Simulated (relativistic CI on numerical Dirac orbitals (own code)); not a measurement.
## Calculated levels, Pa LXVI

Computed by Dirac-Coulomb-Breit CI, separate exchange-only KLI orbitals for each configuration, model QED, unscaled Slater integrals (own radial code, finite nucleus).

Configuration list (outside the closed core [Ne]): 3s2 3p6 3d8, 3s2 3p5 3d9, 3s2 3p4 3d10, 3s 3p6 3d9, 3p6 3d10, 3s 3p5 3d10, 3s2 3p6 3d7 4s, 3s2 3p6 3d7 4p, 3s2 3p4 3d9 4s, 3s2 3p6 3d7 4d, 3s2 3p4 3d9 4p, 3s2 3p5 3d8 4s, 3s2 3p6 3d7 4f, 3s2 3p4 3d9 4d, 3s2 3p5 3d8 4p, 3s 3p5 3d9 4s. Levels of other configurations are missing.

The lowest level is 3s2 3p6 3d8 3F_4, with 84 % of that term; Hund's rules for 3s2 3p6 3d8 give 3F with J = 4, in agreement.

```
No.  Configuration  Term  J   E (Ry)    %  Next component (%)
  1    3s2 3p6 3d8    3F  4    0.000   84               16 1G
  2    3s2 3p6 3d8    1D  2    0.889   49               43 3P
  3    3s2 3p6 3d8    1S  0    2.904   54               45 3P
  4    3s2 3p6 3d8    3F  3   13.147  100                    
  5    3s2 3p6 3d8    3P  2   14.085   51               28 3F
  6    3s2 3p6 3d8    1G  4   14.515   84               16 3F
  7    3s2 3p6 3d8    3P  1   14.634  100                    
  8    3s2 3p6 3d8    3F  2   26.980   64               31 1D
  9    3s2 3p6 3d8    3P  0   29.356   55               45 1S
 10    3s2 3p5 3d9   3F°  4   48.521  100                    
 11    3s2 3p5 3d9   1D°  2   49.491   50              39 3P°
 12    3s2 3p5 3d9   3D°  3   51.042   75              20 1F°
 13    3s2 3p5 3d9   1P°  1   52.115   56              35 3P°
 14    3s2 3p5 3d9   3D°  2   63.120   54              18 3F°
 15    3s2 3p5 3d9   3P°  0   63.906  100                    
 16    3s2 3p5 3d9   3P°  1   64.009   49              42 3D°
 17    3s2 3p5 3d9   3F°  3   64.019   55              42 1F°
 18   3s2 3p4 3d10    3P  2  100.246   67               32 1D
 19   3s2 3p4 3d10    1S  0  102.310   65               35 3P
 20    3s2 3p5 3d9   3P°  2  115.413   48              36 3D°
 21    3s2 3p5 3d9   3F°  3  116.026   41              37 1F°
 22    3s2 3p5 3d9   3F°  2  127.067   74              20 1D°
 23    3s2 3p5 3d9   3D°  1  130.269   49              35 1P°
 24     3s 3p6 3d9    3D  3  139.558  100                    
 25     3s 3p6 3d9    1D  2  140.676   53               47 3D
 26     3s 3p6 3d9    3D  1  153.021  100                    
 27     3s 3p6 3d9    3D  2  153.555   53               44 1D
 28   3s2 3p4 3d10    3P  1  165.144  100                    
 29   3s2 3p4 3d10    1D  2  166.548   66               31 3P
 30    3s 3p5 3d10   3P°  2  188.225  100
```

Energies count from the lowest computed level; ° marks odd parity.

The mean weight of the leading LS term, summed over parents, in these 30 levels is 70 %, and that of the leading jj configuration (from the same eigenvectors) 100 %, so jj coupling describes them better and the LS labels are nominal.

At this charge energies of transitions that change n are usually good to better than 1 %, and those within a shell (Δn = 0) to a few per cent.

LS names give the leading component of a level, which can be under half, so a name can repeat, a term be missing and a line seem to break the LS rules.

Timing: the calculation behind this took 1.7 s of wall time on one thread (processor not recorded).
